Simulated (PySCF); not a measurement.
# Np⁶⁸⁺ (neptunium, charge +68) across methods

[Ar] 3d7, high-spin 4F determinant. All numbers are calculated (PySCF 2.14, scalar relativity by spin-free X2C-1e, in an uncontracted even-tempered set (17 s from 21 bohr⁻², ratio 2.5; 13 p from 27 bohr⁻², ratio 2.5; 7 d from 27 bohr⁻², ratio 2.5; 4 f from 110 bohr⁻², ratio 2.7; 3 g from 160 bohr⁻², ratio 2.7)). The B2PLYP total includes its PT2 part (frozen core); its orbital energies are those of the SCF part.

| method | E (hartree) | mean ε 3p β (eV) | mean ε 3d α (eV) | mean ε 3d β (eV) | Σ⟨r²⟩ (bohr²) | ⟨S²⟩ |
| --- | --- | --- | --- | --- | --- | --- |
| r2SCAN | -24111.53 | -9003.2 | -8152.6 | -8130.9 | 0.3508 | 3.750 |
| M06 | -24111.71 | -9018.7 | -8171.7 | -8143.3 | 0.3507 | 3.750 |
| B2PLYP | -24110.95 | -9044.5 | -8195.7 | -8170.9 | 0.3508 | 3.750 |
| PBE | -24111.72 | -8992.8 | -8143.3 | -8122.3 | 0.3509 | 3.750 |
| PBE0 | -24111.07 | -9017.6 | -8168.3 | -8145.4 | 0.3509 | 3.750 |
| UHF | -24107.79363 | -9089.6 | -8241.4 | -8212.6 | 0.3507 | 3.750 |

Estimate the same row for LDA.

E (hartree) = -24094.41; mean ε 3p β (eV) = -8990.3; mean ε 3d α (eV) = -8142.0; mean ε 3d β (eV) = -8118.5; Σ⟨r²⟩ (bohr²) = 0.3511; ⟨S²⟩ = 3.750.

Spin-orbit coupling is strong in this species (close to jj coupling), so the high-spin LS determinant is a model state, not a physical level.
